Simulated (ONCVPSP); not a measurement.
**Before and after: ONCV potential for berkelium (Bk)**

```
Element                 : berkelium
Generator               : ONCVPSP 4.0.1
Type                    : optimised norm-conserving Vanderbilt (ONCV)
Functional              : LDA (Perdew-Wang 92)
Relativity              : scalar-relativistic
Frozen core             : [Xe] 4f14 5d10
Valence charge          : 19
Reference configuration : 5f8 6s2 6p6 6d1 7s2
Partial waves           : 6s+7s: rc 2.10 bohr, ncon 4, nbas 8, qcut 7.1 1/bohr, 2 projectors; 6p: rc 1.55 bohr, ncon 4, nbas 8, qcut 4.2 1/bohr, 1 projector; 6d: rc 2.85 bohr, ncon 4, nbas 9, qcut 3.9 1/bohr, 2 projectors, debl 2.2 Ha; 5f: rc 1.20 bohr, ncon 3, nbas 8, qcut 11.5 1/bohr, local
Local potential         : the f channel
Core correction         : Teter function, parameters optimised by the program
```

Change: f: qcut 17.2.

Cutoffs: the cutoffs (Ha) at which the residual kinetic energy of the hardest occupied pseudo-wave falls to 1 and 0.1 mHa per electron; they do not see the model core or the augmentation charge, which bear on the density cutoff. Errors are all-electron minus pseudo energies relative to the spin-unpolarised reference configuration.

Q: Predict the effect on cutoff, ghosts and configuration errors.

A: The potential gets harder (73 Ha and 87 Ha → 80 Ha and 93 Ha); both files keep a bound ghost (p, s); the lowest positive-energy flag moves from d at 72.2 eV to d at 29.3 eV; the errors of the 4 common tests hardly move; the range in which the d phases agree narrows (upper end 2.6 → 1.1). The waves are optimised to have the least kinetic energy above qcut, so the cutoff follows it (qcut²/2 in Ha).

```csv
quantity,base,changed
"cutoff, loose",73 Ha,80 Ha
"cutoff, tight",87 Ha,93 Ha
loose cutoff by channel,"s 15 Ha, p 73 Ha, d 5.6 Ha, f 58 Ha","s 15 Ha, p 73 Ha, d 5.6 Ha, f 80 Ha"
bound ghosts,"s, p","s, p"
GHOST(+) flags under 300 eV,d at 72.2 eV,d at 29.3 eV
"error for 5f9 6s2 6p6 6d0 7s2, meV [ΔE -4.17 eV]",-108,-100
"error for 5f9 6s2 6p6 6d0 7s1, meV [ΔE 2.61 eV]",-114,-106
"error for 5f9 6s2 6p6 6d0 7s0, meV [ΔE 15.05 eV]",-121,-114
"error for 5f9 6s2 6p6 6d1 7s1, meV [ΔE -1.10 eV]",-85,-78
s: phases at 2.13 bohr within 0.05 rad from the reference energy up to (Ha; the scan ends near 5),to the end of the scan,to the end of the scan
p: phases at 1.57 bohr within 0.05 rad from the reference energy up to (Ha; the scan ends near 5),3.8,2.8
d: phases at 2.89 bohr within 0.05 rad from the reference energy up to (Ha; the scan ends near 5),2.6,1.1
f: phases at 1.22 bohr within 0.05 rad from the reference energy up to (Ha; the scan ends near 5),4.9,to the end of the scan
"rms error of d²Exc/dni dnj with the model core, mHa",0.46,0.45
```

 A true bound ghost makes a file unfit for plane-wave use even where its test errors are small: the radial tests pick states by their node count and pass the ghost by.

Timing: of two timed runs behind this, the shorter took 7.2 s of wall time and the longer 8 s, on one thread (processor not recorded).
